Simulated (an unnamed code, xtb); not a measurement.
GFN2-xTB against PBE0-D3(BJ) for C3H8O (SMILES CCCO), multiplicity 1. Each level is taken at its own relaxed geometries (xtb for GFN2-xTB; the unnamed code for the rest; where no basis is named, def2-TZVP; correlated levels with the program's default frozen cores; DFT functionals carry a dispersion term only where D3 is named).

The structure compared is the lowest at PBE0-D3(BJ) among those that both levels reach and that pass the checks made (modes over 15 cm⁻¹, clear bonding, no singlet with degenerate open orbitals and, where defined, T1 under 0.022 for singlets or 0.03 for open shells and <S²> within 0.1 of the pure value). Its geometry at PBE0-D3(BJ):

```xyz
12

C     -1.0427     0.9488    -0.0584
C     -0.4143    -0.3880    -0.4098
C      0.7632    -0.7458     0.4777
O      1.8225     0.1876     0.4028
H     -1.4484     0.9332     0.9570
H     -1.8583     1.1985    -0.7403
H     -0.3026     1.7497    -0.1040
H     -1.1572    -1.1900    -0.3336
H     -0.0814    -0.3839    -1.4559
H      0.4523    -0.7499     1.5264
H      1.1187    -1.7577     0.2391
H      2.1481     0.1975    -0.5010
```
Charge 0, spin multiplicity 1.

```tsv
quantity	GFN2-xTB	PBE0-D3(BJ)	MP2	GFN2-xTB − PBE0-D3(BJ)
mean C–C bond (Å)	1.527	1.518	1.521	+0.009
mean C–H bond (Å)	1.092	1.095	1.093	-0.003
mean O–C bond (Å)	1.408	1.414	1.424	-0.006
mean O–H bond (Å)	0.964	0.961	0.965	+0.003
highest mode (cm⁻¹)	3541	3857	3813	-316
harmonic zero-point energy (kcal/mol)	66.82	68.32	68.90	-1.51
```

The ab initio and DFT runs are restricted. MP2 started from a stationary point reached with PBE0-D3(BJ)/def2-TZVP. Only some starts were tried; other isomers or loose complexes may lie lower. Modes are matched by rank, not by symmetry. 

PBE0-D3(BJ) is itself an approximate functional, so these are differences between two approximations. Differences are taken before rounding.
Bonds are judged by distance (1.2 times the sum of covalent radii, 1.32 for bridging hydrogen, 1.5 where pieces are held stiffly; atoms across a flat four-ring of two O, N, S or halogen bridges, and doubly bridged s-block atoms, are not joined).
